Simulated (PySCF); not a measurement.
Positional isomers: furan fluoro+boryl. Isolated molecules, 0 K electronic values unless said otherwise. One relaxed conformer stands for each flexible species; it need not be the lowest. Strings in code marks are SMILES.

All values below come from M06-2X/def2-TZVP // B3LYP-D3(BJ)/def2-SVP in PySCF. All candidates: neutral, multiplicity 1. Delta-SCF ions had no search for a lower state. Excitations are Tamm–Dancoff values on a coarser integration grid. The basis has no diffuse functions, so Rydberg states are missing or too high.

The HOMO–LUMO gap is 7.37 eV, the vertical ionisation energy (Delta-SCF) is 9.29 eV and the S1 excitation (TDA) is 5.21 eV.

Task: Identify which member has these values.
(A) `Bc1occc1F`
(B) `Bc1cc(F)co1`
(C) `Bc1ccoc1F`
(D) `Bc1coc(F)c1`

Result: C, `Bc1ccoc1F`. The others give `Bc1occc1F`: 7.26 eV, 9.47 eV, 5.31 eV; `Bc1cc(F)co1`: 6.99 eV, 9.41 eV, 5.09 eV; `Bc1coc(F)c1`: 7.15 eV, 9.26 eV, 5.03 eV
